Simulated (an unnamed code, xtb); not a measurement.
Stretching the Sn1–H3 bond in GeH6Sn (SMILES [GeH3][SnH3]) (multiplicity 1 held, fragments rigid). Energies count from the point at 1.712 Å.
Geometry at that point (charge 0, multiplicity 1):
```tsv
atom	x (Å)	y (Å)	z (Å)
Sn	-1.0322	0.1022	-0.0172
Ge	1.5684	-0.1553	0.0261
H	-1.7216	-0.9461	-1.1826
H	-1.4714	1.7097	-0.4116
H	-1.7003	-0.2790	1.5128
H	1.9614	-1.6007	0.3808
H	2.1864	0.7877	1.0741
H	2.1673	0.1877	-1.3498
```

| level | energy at R = 5.480 Å (eV) | cost |
|---|---|---|
| GFN2-xTB | 3.461 | - |
| R-HF/def2-SVP | 6.749 | - |
| U-HF/def2-SVP | 2.514 | - |
| R-MP2/def2-SVP | 4.285 | - |
| U-MP2/def2-SVP | 3.050 | - |
| R-SCS-MP2/def2-SVP | 3.847 | - |
| U-SCS-MP2/def2-SVP | 3.150 | - |
| R-CCSD/def2-SVP | 3.553 | - |
| U-CCSD/def2-SVP | 3.171 | - |
| R-CCSD(T)/def2-SVP | 2.778 | - |
| U-CCSD(T)/def2-SVP | 3.177 | - |
| CASSCF(2,2)/def2-SVP | 2.969 | - |
| SC-NEVPT2 on CASSCF(2,2)/def2-SVP | 3.088 | ×1 |
| FIC-NEVPT4(SD) on CASSCF(2,2)/def2-SVP | 3.174 | ×1 |
| FIC-MRCISD on CASSCF(2,2)/def2-SVP | 3.176 | - |
| FIC-MRCISD+Q on CASSCF(2,2)/def2-SVP | 3.193 | ×1 |

The rows run from 2.514 (U-HF/def2-SVP) to 6.749 eV (R-HF/def2-SVP). In def2-SVP the value moves R-HF 6.749, R-MP2 4.285, R-CCSD 3.553, R-CCSD(T) 2.778, a shift of -3.971 from R-HF to R-CCSD(T). At this distance restricted coupled cluster breaks down: R-CCSD ends too high and R-CCSD(T) too low beside U-CCSD(T) (3.177 eV) and FIC-MRCISD+Q (3.193 eV), which is a failure of the method on a closed-shell reference and not the bond's true energy.

Restricted levels (R-, RO-) in cc, def2 and unpolarised 6-31G sets keep to the state of the molecule at rest. Unrestricted levels (U-) break spin symmetry where that is lower. Active spaces are followed from a long bond inwards. Curves can end on different states.

Cores are frozen in the correlated methods. Filled d and f shells under p-block atoms count as core.

Doubts at one or more of the structures used: a restricted determinant that unrestricted orbitals would lower (R-HF/def2-SVP, R-MP2/def2-SVP, R-SCS-MP2/def2-SVP, R-CCSD/def2-SVP, R-CCSD(T)/def2-SVP); a spin-contaminated determinant (U-HF/def2-SVP, U-MP2/def2-SVP, U-SCS-MP2/def2-SVP, U-CCSD/def2-SVP, U-CCSD(T)/def2-SVP); other coupled-cluster roots lie near (R-CCSD/def2-SVP, R-CCSD(T)/def2-SVP); T1 above 0.05 (R-CCSD/def2-SVP, R-CCSD(T)/def2-SVP).

Codes used: the unnamed code with Gaussian orbitals; xtb for the GFN methods.  In def2 rows elements past Kr take small-core potentials, without spin–orbit coupling. The GFN methods have no spin term and hold the electronic entropy of 300 K.

Costs are rough ratios of core time to FIC-MRCISD+Q on CASSCF(2,2)/def2-SVP (about 9 s over the structures, on one shared machine); a dash marks a level with no comparable run of its own.
